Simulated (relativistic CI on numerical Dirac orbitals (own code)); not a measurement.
# Forbidden transitions in Bk LVI

These numbers are calculated, not measured: Dirac-Coulomb-Breit CI, KLI orbitals optimised for each configuration, a model potential for QED, unscaled Slater integrals (own radial code, finite nucleus).

CI space (outside the closed core [Ar] 3d10): 4s²4p⁶4d⁶, 4s²4p⁶4d⁵4f, 4s²4p⁵4d⁷, 4s²4p⁵4d⁶4f, 4s4p⁶4d⁷, 4s4p⁶4d⁶4f, 4s²4p⁶4d⁵5s, 4s²4p⁶4d⁴4f5s, 4s²4p⁶4d⁵5d, 4s4p⁶4d⁶5s, 4s²4p⁶4d⁵6s, 4p⁶4d⁸, 4p⁵4d⁹, 4p⁵4d⁸4f, 4s²4p⁶4d⁴5s², 4s²4p⁶4d³4f5s², 4s²4p⁵4d⁴4f5s², 4s4p⁶4d⁴4f5s². Double excitations out of closed p, d and f shells are left out; levels of such configurations are missing from the list, as are those of other unlisted configurations, and high levels can miss mixing partners.

```tsv
λ vac (Å)	Lower	Upper	Type	A (s⁻¹)	log gf
147.76	4s²4p⁶4d⁶ ⁵D3 [19]	4s²4p⁶4d⁶ ³P2 [32]	M1	3.24e+06	-4.28
151.10	4s²4p⁶4d⁶ ³H4 [18]	4s²4p⁶4d⁶ ¹G4 [31]	M1	4.86e+06	-3.82
153.03	4s²4p⁶4d⁶ ³G5 [7]	4s²4p⁶4d⁶ ¹G4 [24]	M1	2.30e+06	-4.14
153.52	4s²4p⁶4d⁶ ³F4 [1]	4s²4p⁶4d⁶ ³D3 [10]	M1	1.07e+06	-4.58
156.13	4s²4p⁶4d⁶ ³H5 [20]	4s²4p⁶4d⁶ ¹G4 [31]	M1	2.95e+06	-4.01
157.88	4s²4p⁶4d⁶ ⁵D3 [4]	4s²4p⁶4d⁶ ⁵D3 [19]	M1	2.75e+06	-4.14
158.53	4s²4p⁶4d⁶ ⁵D4 [5]	4s²4p⁶4d⁶ ⁵D3 [19]	M1	2.32e+06	-4.21
158.73	4s²4p⁶4d⁶ ⁵D2 [16]	4s²4p⁶4d⁶ ³P1 [30]	M1	1.10e+07	-3.90
159.85	4s²4p⁶4d⁶ ¹G4 [13]	4s²4p⁶4d⁶ ³F4 [27]	M1	1.24e+06	-4.37
160.40	4s²4p⁶4d⁶ ³F2 [9]	4s²4p⁶4d⁶ ³F2 [25]	M1	1.94e+06	-4.43
161.48	4s²4p⁶4d⁶ ³F3 [14]	4s²4p⁶4d⁶ ³F4 [27]	M1	1.66e+06	-4.23
161.77	4s²4p⁶4d⁶ ⁵D4 [5]	4s²4p⁶4d⁶ ³H4 [18]	M1	5.56e+06	-3.71
162.31	4s²4p⁶4d⁶ ³G5 [7]	4s²4p⁶4d⁶ ¹I6 [21]	M1	7.17e+05	-4.43
162.41	4s²4p⁶4d⁶ ³H6 [8]	4s²4p⁶4d⁶ ¹I6 [21]	M1	1.68e+06	-4.06
165.05	4s²4p⁶4d⁶ ³F4 [1]	4s²4p⁶4d⁶ ³G5 [7]	M1	8.51e+05	-4.42
165.79	4s²4p⁶4d⁶ ³P2 [2]	4s²4p⁶4d⁶ ³F2 [9]	M1	2.45e+06	-4.30
166.80	4s²4p⁶4d⁶ ¹D2 [15]	4s²4p⁶4d⁶ ³F2 [26]	M1	2.18e+06	-4.34
166.80	4s²4p⁶4d⁶ ³G5 [7]	4s²4p⁶4d⁶ ³H5 [20]	M1	1.12e+06	-4.29
166.91	4s²4p⁶4d⁶ ³H6 [8]	4s²4p⁶4d⁶ ³H5 [20]	M1	2.23e+06	-3.99
167.36	4s²4p⁶4d⁶ ³F2 [9]	4s²4p⁶4d⁶ ³F3 [22]	M1	1.26e+06	-4.43
168.88	4s²4p⁶4d⁶ ⁵D3 [4]	4s²4p⁶4d⁶ ⁵D2 [16]	M1	6.66e+06	-3.85
169.74	4s²4p⁶4d⁶ ³D3 [10]	4s²4p⁶4d⁶ ³F3 [22]	M1	1.84e+06	-4.25
172.19	4s²4p⁶4d⁶ ⁵D1 [6]	4s²4p⁶4d⁶ ⁵D0 [17]	M1	9.76e+06	-4.36
172.83	4s²4p⁶4d⁶ ³P0 [3]	4s²4p⁶4d⁶ ³P1 [12]	M1	1.77e+06	-4.62
172.95	4s²4p⁶4d⁶ ³G5 [7]	4s²4p⁶4d⁶ ³H4 [18]	M1	9.96e+05	-4.40
176.70	4s²4p⁶4d⁶ ³F4 [1]	4s²4p⁶4d⁶ ⁵D4 [5]	M1	3.87e+06	-3.79
176.79	4s²4p⁶4d⁶ ⁵D1 [6]	4s²4p⁶4d⁶ ⁵D2 [16]	M1	2.09e+06	-4.31
177.52	4s²4p⁶4d⁶ ³F4 [1]	4s²4p⁶4d⁶ ⁵D3 [4]	M1	3.24e+06	-3.97
181.83	4s²4p⁶4d⁶ ³P2 [2]	4s²4p⁶4d⁶ ⁵D1 [6]	M1	4.51e+06	-4.17
191.02	4s²4p⁶4d⁶ ³P2 [2]	4s²4p⁶4d⁶ ⁵D3 [4]	M1	1.19e+06	-4.34
```

Terms are leading LS components. Brackets give the number of a level in order of energy, since labels repeat. The list gives strong lines, with weight on those to low levels, among the lowest 400 of 8057 levels, so that lines to higher ones, which can be the strongest, are missing. Levels whose partners in the same complex of configurations lie outside the list can be far off, and so can their lines. Rates are taken at the computed energies, electric ones in the length gauge.

At this charge energies of transitions that change n are usually good to better than 1 %, and those within a shell (Δn = 0) to a few per cent.

LS names give the leading component of a level, which can be under half, so a name can repeat, a term be missing and a line seem to break the LS rules.

The calculation behind this took 12 s of wall time on one thread of Intel Xeon Platinum 8375C (Ice Lake). The host was shared with other jobs, which can slow a run.
